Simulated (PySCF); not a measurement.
Species: C₃H₁₁AsSi₂.
Structure used (GFN2-xTB), in Å, numbered top down from 1:
```
atom  x, y, z in Å
C1    -1.7504    0.9116    1.9386
C2    -1.4981   -0.3067    1.4905
C3    -0.1770   -0.7647    0.9947
As4   -0.2271   -0.9485   -1.0106
Si5    2.0481   -1.3502   -1.2543
Si6   -0.1960    1.3224   -1.4915
H7    -2.7320    1.2075    2.2676
H8    -0.9770    1.6606    2.0040
H9    -2.2962   -1.0406    1.4376
H10    0.0597   -1.7522    1.4053
H11    0.6129   -0.0675    1.2869
H12    2.4287   -1.3497   -2.6712
H13    2.9215   -0.3872   -0.5633
H14    2.3763   -2.6743   -0.7034
H15    0.8029    2.0793   -0.7188
H16    0.1012    1.5453   -2.9123
H17   -1.5044    1.9267   -1.2109
```

The closed-shell ground state was solved at several levels (PySCF, density fitting, gas phase). The calculation is non-relativistic and has no spin–orbit coupling, an omission that weighs most on arsenic.

| level | basis functions | total energy (Eh) | HOMO (eV) | LUMO (eV) | gap (eV) | dipole (D) |
| --- | --- | --- | --- | --- | --- | --- |
| PBE0/pcSseg-1 | 195 | -2934.8378 | -7.07 | -0.42 | 6.65 | 0.86 |
| PBE0/def2-SVPD | 234 | -2934.5764 | -7.01 | -0.45 | 6.56 | 0.86 |

Problem. What might CAM-B3LYP/def2-SVPD (234 basis functions) give for the same quantities?

Solution. Total energy -2935.2891 Eh, HOMO -8.21 eV, LUMO 0.63 eV, gap 8.84 eV, dipole 0.78 D.

Problem. Over all these levels, which gives the widest orbital gap and which the narrowest?

Solution. CAM-B3LYP/def2-SVPD (range-separated hybrid) has the widest, 8.84 eV, and PBE0/def2-SVPD (global hybrid, 25 % exact exchange) the narrowest, 6.56 eV. The two share the basis. From the narrowest to the widest the HOMO moves by -1.20 eV and the LUMO by +1.08 eV.

Problem. How far do the dipole and the HOMO energy spread over the levels?

Solution. The dipole runs from 0.78 to 0.86 D (mean 0.83 D) and the HOMO from -8.21 to -7.01 eV.

One conformer stands for the species.

Wall time of the runs with 17 atoms in the input: PBE0/pcSseg-1 NMR shielding, 50 s on one thread of Intel Xeon Platinum 8259CL; TDDFT PBE0/def2-SVPD, 66 s on one thread of Intel Xeon Platinum 8259CL; TDDFT CAM-B3LYP/def2-SVPD, 71 s on one thread (processor not recorded). Each time covers all that its run computed. Some hosts were shared with other jobs, which can slow a run.
